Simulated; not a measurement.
Which isomer of BH4NSe gives these data?

These gas-phase data were calculated for one isomer of BH4NSe at B3LYP-D3(BJ)/6-311G** (harmonic, unscaled wavenumbers; equilibrium rotational constants with average atomic masses):

| Quantity | Value |
| --- | --- |
| rotational constants | 43.26, 3.538, 3.271 GHz |
| all wavenumbers above 1500 cm⁻¹ | 3685, 3592, 2642, 2374, 1643 |

Candidates:

(1) `[NH3+][BH-]=[Se]`, a singlet
(2) `NB[SeH]`, a singlet

**Question.** Assign the data to one candidate and say why.

**Answer.** Candidate (2). 2 modes lie between 3250 and 3800 cm⁻¹, one for each N–H bond, while (1) has 3.

The same quantities for all candidates:

```
     rotational constants (GHz)         wavenumbers above 1500 cm⁻¹  E above the lowest, B3LYP-D3(BJ)/6-311G** (kcal/mol)
(1)         36.98, 3.631, 3.366  3494, 3477, 3368, 2618, 1649, 1630                                                  23.3
(2)         43.26, 3.538, 3.271        3685, 3592, 2642, 2374, 1643                                                   0.0
```

Each candidate is one conformer. Programs: an electronic-structure code.

Cost: 4 timed runs behind this (inputs of 7 atoms) took 9.3 to 58 s of wall time each, on 2 threads of Arm Neoverse V1. Launch command: `dft run input.yaml --threads 2 --pin off --max-ram 4350MiB --events-out events.jsonl --progress --plain --runs-dir runs`. The hosts were shared with other jobs. The program was a development build.
